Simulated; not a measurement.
# Worked example: the barrier

An elementary step of CH7FOSi, singlet (CH₆OSi ([CH3][SiH2][OH]) + HF → CH₅FSi ([CH3][SiH2][F]) + H₂O; bonds formed: Si1–F7, O2–H6; bonds broken: Si1–O2, H6–F7). “Start” is the structure reached by relaxing down from the saddle towards the reactants; PBE0-D4/def2-TZVP structures. The saddle:

```xyz
11
angstrom
Si -0.2342 0.2492 -0.5723
O 0.9302 1.0117 0.6506
H 0.3496 -0.4350 -1.7523
H -1.5246 0.9622 -0.6833
C -0.6469 -1.2118 0.5512
H 1.1481 1.6917 -0.1641
F 0.5843 1.8591 -1.3172
H 1.6452 0.4632 0.9853
H 0.2163 -1.8533 0.7583
H -1.3870 -1.8358 0.0383
H -1.0810 -0.9012 1.5055
```

Basis: def2-TZVPP and def2-QZVPP; cores frozen in the correlated methods.

Energies in eV:

| quantity | saddle | start |
| --- | --- | --- |
| Hartree–Fock, triple zeta (X = 3) | -13749.59718 | -13751.31902 |
| Hartree–Fock, quadruple zeta (X = 4) | -13750.12751 | -13751.85548 |
| MP2 correlation, X = 3 | -22.98256 | -22.48729 |
| MP2 correlation, X = 4 | -24.82041 | -24.31884 |
| CCSD(T) correlation, X = 3 | -24.65114 | -24.18232 |

Problem. Work out the barrier at the basis limit: extrapolate Hartree–Fock as E(X) = E∞ + A exp(−7.88 √X) and the MP2 correlation as E(X) = E∞ + B X^−2.97 (the exponents that Neese and Valeev fitted for def2-TZVPP and QZVPP), then add CCSD(T) − MP2 in triple zeta.

Solution. Each step is linear, so take the differences first (saddle − start): Hartree–Fock 1.72184 (X = 3) and 1.72797 (X = 4); MP2 correlation -0.49527 and -0.50157; CCSD(T) correlation -0.46882.
Two points give E∞ = E(4) + w [E(4) − E(3)], with w = 1/(exp(7.88 (2 − √3)) − 1) = 0.1377 for Hartree–Fock and w = 1/((4/3)^2.97 − 1) = 0.7407 for the correlation.
Hartree–Fock: 1.72797 + 0.1377 × 0.00613 = 1.7288 eV.
MP2 correlation: -0.50157 + 0.7407 × (-0.00630) = -0.5062 eV.
CCSD(T) − MP2: -0.46882 − (-0.49527) = 0.0264 eV.
Sum: 1.7288 + (-0.5062) + 0.0264 = 1.2490 eV, or 28.80 kcal/mol. Plain CCSD(T) in triple zeta gives 1.2530 eV, so the larger basis shifts the result by -0.0040 eV.

The T1 diagnostic stays at or below 0.012.

Steps of this kind, hydrogen fluoride cutting a network bond, underlie vapour etching and the fluorination step of atomic layer etching.

Labels in which every atom is bracketed show which atoms are joined, not bond orders.

For scale, one of the runs: CCSD(T)/def2-TZVPP, 233 basis functions, launched by `dft run in.yaml --threads 4 --pin off --events-out ev --progress --plain --max-ram 9574MiB`. The run took 94 s on 4 CPU threads of an Arm Neoverse V1 (shared host), with 4.2 GiB of host memory at its peak.
